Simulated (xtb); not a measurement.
xtb input (GFN-FF):

```bash
xtb mol.xyz --gfnff --opt tight --chrg 1 --uhf 0
```
mol.xyz:
```
4

Ta     0.08377737     0.15091545     0.05662965
O      1.29835533    -0.89852219    -0.45810981
F     -0.82470385    -0.77739098     1.34254634
F     -1.00891733     0.35198536    -1.39466697
```

Output:

```
-----------------------------------------------------------
     |                   =====================                   |
     |                           x T B                           |
     |                   =====================                   |
     |                         S. Grimme                         |
     |          Mulliken Center for Theoretical Chemistry        |
     |                    University of Bonn                     |
      -----------------------------------------------------------

   xtb is free software: you can redistribute it and/or modify it under
   the terms of the GNU Lesser General Public License as published by
   the Free Software Foundation, either version 3 of the License, or
   (at your option) any later version.

   xtb is distributed in the hope that it will be useful,
   but WITHOUT ANY WARRANTY; without even the implied warranty of
   MERCHANTABILITY or FITNESS FOR A PARTICULAR PURPOSE.  See the
   GNU Lesser General Public License for more details.

   Cite this work as:
   * C. Bannwarth, E. Caldeweyher, S. Ehlert, A. Hansen, P. Pracht,
     J. Seibert, S. Spicher, S. Grimme, WIREs Comput. Mol. Sci., 2020, 11,
     e01493. DOI: 10.1002/wcms.1493

   for GFN2-xTB:
   * C. Bannwarth, S. Ehlert and S. Grimme., J. Chem. Theory Comput., 2019,
     15, 1652-1671. DOI: 10.1021/acs.jctc.8b01176
   for GFN1-xTB:
   * S. Grimme, C. Bannwarth, P. Shushkov, J. Chem. Theory Comput., 2017,
     13, 1989-2009. DOI: 10.1021/acs.jctc.7b00118
   for GFN0-xTB:
   * P. Pracht, E. Caldeweyher, S. Ehlert, S. Grimme, ChemRxiv, 2019, preprint.
     DOI: 10.26434/chemrxiv.8326202.v1
   for GFN-FF:
   * S. Spicher and S. Grimme, Angew. Chem. Int. Ed., 2020, 59, 15665-15673.
     DOI: 10.1002/anie.202004239

   for ALPB and GBSA implicit solvation:
   * S. Ehlert, M. Stahn, S. Spicher, S. Grimme, J. Chem. Theory Comput.,
     2021, 17, 4250-4261. DOI: 10.1021/acs.jctc.1c00471

   for ddCOSMO and CPCM-X implicit solvation:
   * M. Stahn, S. Ehlert, S. Grimme, J. Phys. Chem. A,
     2023, XX, XXXX-XXXX. DOI: 10.1021/acs.jpca.3c04382

   for DFT-D4:
   * E. Caldeweyher, C. Bannwarth and S. Grimme, J. Chem. Phys., 2017,
     147, 034112. DOI: 10.1063/1.4993215
   * E. Caldeweyher, S. Ehlert, A. Hansen, H. Neugebauer, S. Spicher,
     C. Bannwarth and S. Grimme, J. Chem. Phys., 2019, 150, 154122.
     DOI: 10.1063/1.5090222
   * E. Caldeweyher, J.-M. Mewes, S. Ehlert and S. Grimme, Phys. Chem. Chem. Phys.
     2020, 22, 8499-8512. DOI: 10.1039/D0CP00502A

   for sTDA-xTB:
   * S. Grimme and C. Bannwarth, J. Chem. Phys., 2016, 145, 054103.
     DOI: 10.1063/1.4959605

   in the mass-spec context:
   * V. Asgeirsson, C. Bauer and S. Grimme, Chem. Sci., 2017, 8, 4879.
[...]
 * total energy  :     1.0237655 Eh     change       -0.9454474E-06 Eh
   gradient norm :     0.0001628 Eh/α   predicted    -0.4522012E-06 ( -52.17%)
   displ. norm   :     0.0233815 α      lambda       -0.7203886E-06
   maximum displ.:     0.0157580 α      in ANC's #2, #4, #1, ...

   *** GEOMETRY OPTIMIZATION CONVERGED AFTER 13 ITERATIONS ***

------------------------------------------------------------------------
 total energy gain   :        -0.0120070 Eh       -7.5345 kcal/mol
 total RMSD          :         0.5955621 a0        0.3152 Å
 total power (kW/mol):        -2.4249616 (step)********** (real)
------------------------------------------------------------------------

 ANCopt (total)                0 d,  0 h,  0 min,  0.003 sec
 optimizer setup                ...        0 min,  0.000 sec (  4.588%)
 model hessian                  ...        0 min,  0.000 sec (  5.385%)
 ANC generation                 ...        0 min,  0.000 sec (  5.349%)
 coordinate transformation      ...        0 min,  0.000 sec (  2.464%)
 single point calculation       ...        0 min,  0.001 sec ( 24.511%)
 optimization log               ...        0 min,  0.001 sec ( 18.467%)
 hessian update                 ...        0 min,  0.000 sec (  1.896%)
 rational function              ...        0 min,  0.000 sec ( 15.170%)

================
 final structure:
================
4
 xtb: 6.7.1 (edcfbbe)
Ta          -0.04055711566948       -0.21589292834495       -0.08634810656397
O            1.57622210175322       -0.83698611556345       -0.45142031360305
F           -0.88919642882602       -0.70000161919406        1.59306237955543
F           -1.09795703725772        0.57986830310246       -1.50889474938841

 Bond Distances (Angstroems)
 ---------------------------
Ta1-O2=1.7700        Ta1-F3=1.9429        Ta1-F4=1.9429        O2-Ta1=1.7700        F3-Ta1=1.9429        F4-Ta1=1.9429
 Ta O  Rav=1.7700 sigma=0.0000  Rmin=1.7700  Rmax=1.7700     1
 Ta F  Rav=1.9429 sigma=0.0000  Rmin=1.9429  Rmax=1.9429     2

 selected bond angles (degree)
 --------------------
F3-Ta1-O2=119.33               F4-Ta1-O2=119.33               F4-Ta1-F3=119.82

 selected dihedral angles (degree)
 ---------------------------------

           -------------------------------------------------
          |                Final Singlepoint                |
           -------------------------------------------------
         :::::::::::::::::::::::::::::::::::::::::::::::::::::
         ::                     SUMMARY                     ::
         :::::::::::::::::::::::::::::::::::::::::::::::::::::
         :: total energy               1.023765509023 Eh    ::
         :: gradient norm              0.000165710019 Eh/a0 ::
         ::.................................................::
         :: bond energy               -0.313943579535 Eh    ::
         :: angle energy               0.000007343784 Eh    ::
         :: torsion energy             0.000000000000 Eh    ::
         :: repulsion energy           0.007804664095 Eh    ::
         :: electrostat energy         1.330757628702 Eh    ::
         :: dispersion energy         -0.000860548023 Eh    ::
         :: HB energy                  0.000000000000 Eh    ::
         :: XB energy                  0.000000000000 Eh    ::
         :: bonded atm energy          0.000000000000 Eh    ::
         :: external energy            0.000000000000 Eh    ::
         :: add. restraining           0.000000000000 Eh    ::
         :: total charge               1.000000000000 e     ::
         :::::::::::::::::::::::::::::::::::::::::::::::::::::

           -------------------------------------------------
          |                Property Printout                |
           -------------------------------------------------

molecular dipole:
                 x           y           z       tot (Debye)
 q only:       -0.922      -0.114       0.015       2.361
           -------------------------------------------------
          |                Geometry Summary                 |
           -------------------------------------------------

      molecular mass/u    :      234.9440869
   center of mass at/Å    :       -0.0845855      -0.2329873      -0.0904382
  moments of inertia/u·Å² :        0.8565812E+02   0.1081257E+03   0.1922863E+03
rotational constants/cm⁻¹ :        0.1968013E+00   0.1559077E+00   0.8766942E-01

 * 1 selected distances

     #   Z          #   Z                                           value/Å
     1  73 Ta       2   8 O                                       1.7700311 (max)

 * 1 distinct bonds (by element types)

   Z      Z             #   av. dist./Å        max./Å        min./Å
   8 O   73 Ta          1     1.7700311     1.7700311     1.7700311

optimized geometry written to: xtbopt.xyz

           -------------------------------------------------
          | TOTAL ENERGY                1.023765509023 Eh   |
          | GRADIENT NORM               0.000165710019 Eh/α |
           -------------------------------------------------
########################################################################
[WARNING] Runtime exception occurred
-1- gfnff_setup: Could not read topology file.
########################################################################

------------------------------------------------------------------------
------------------------------------------------------------------------
 total:
 SCF:
 ANC optimizer:
Note: The following floating-point exceptions are signalling: IEEE_UNDERFLOW_FLAG IEEE_DENORMAL
normal termination of xtb
```
